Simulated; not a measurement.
Ca tetraazaporphyrin (C16H8CaN8), relaxed as a singlet with RKS PBE-D4/def2-SVP, starting from the force-field geometry. Force threshold 0.03 eV/Å.

Start:

```xyz
33

C    -4.243   -0.709   -0.032
C    -3.848   -1.579    1.023
C    -2.480   -1.506    1.176
N    -1.702   -2.222    2.098
C    -0.319   -2.130    2.256
C     0.456   -2.857    3.183
C     1.787   -2.468    3.014
C     1.860   -1.534    1.990
N     3.024   -0.896    1.520
C     3.105    0.041    0.447
C     4.232    0.671   -0.008
C     3.865    1.536   -1.040
C     2.488    1.446   -1.210
N     1.711    2.183   -2.120
C     0.328    2.099   -2.311
C    -0.466    2.816   -3.217
C    -1.772    2.439   -3.041
C    -1.849    1.501   -2.017
N    -3.019    0.874   -1.518
C    -3.090   -0.086   -0.518
N    -1.994   -0.573    0.226
N    -0.547    1.261   -1.551
N     2.000    0.555   -0.280
N     0.550   -1.327    1.519
H    -5.244   -0.557   -0.375
H    -4.543   -2.181    1.572
H     0.079   -3.569    3.906
H     2.635   -2.866    3.592
H     5.261    0.506    0.331
H     4.553    2.145   -1.605
H    -0.097    3.524   -3.950
H    -2.619    2.820   -3.628
Ca   -0.103    0.641    0.570
```

| step | energy (eV) | largest force component (eV/Å) | SCF passes |
| --- | --- | --- | --- |
| 1 | -47020.0068 | 5.003 | 34 |
| 2 | -47021.7563 | 2.183 | 29 |
| 3 | -47022.2023 | 0.349 | 28 |
| 4 | -47022.2653 | 0.137 | 23 |
| 5 | -47022.2959 | 0.236 | 24 |
| 6 | -47022.3051 | 0.071 | 22 |
| 7 | -47022.3061 | 0.024 | 23 |

Force components are those of the run's own axes.

End:

Cartesian coordinates in Å:
```
C -4.134 -0.798 -0.119
C -3.771 -1.653 0.889
C -2.391 -1.315 1.255
N -1.664 -2.049 2.110
C -0.342 -1.917 2.287
C 0.465 -2.896 3.025
C 1.777 -2.533 2.859
C 1.782 -1.330 2.020
N 2.906 -0.785 1.534
C 2.942 0.159 0.583
C 4.176 0.544 -0.112
C 3.812 1.398 -1.120
C 2.354 1.543 -1.049
N 1.640 2.193 -1.979
C 0.305 2.146 -2.080
C -0.425 2.646 -3.250
C -1.736 2.284 -3.085
C -1.819 1.559 -1.812
N -2.930 0.930 -1.403
C -2.979 0.068 -0.377
N -1.972 -0.238 0.509
N -0.581 1.548 -1.213
N 1.877 0.826 0.024
N 0.485 -0.960 1.745
H -5.068 -0.762 -0.692
H -4.337 -2.480 1.333
H 0.048 -3.765 3.545
H 2.684 -3.037 3.213
H 5.167 0.148 0.136
H 4.437 1.865 -1.890
H 0.050 3.158 -4.095
H -2.585 2.430 -3.763
Ca -0.174 1.073 0.972
```

By distances, no bond broke or formed. The bond that changes most is C10–C11, from 1.37 to 1.47 Å (atoms count from 1).

No frequencies were taken in this run, so the end may be a saddle point.

Run time 16 s (4 threads of AMD EPYC 7R13 on a shared host and a share (37 GiB) of an NVIDIA H100 80GB HBM3), peak host memory 1.2 GiB.
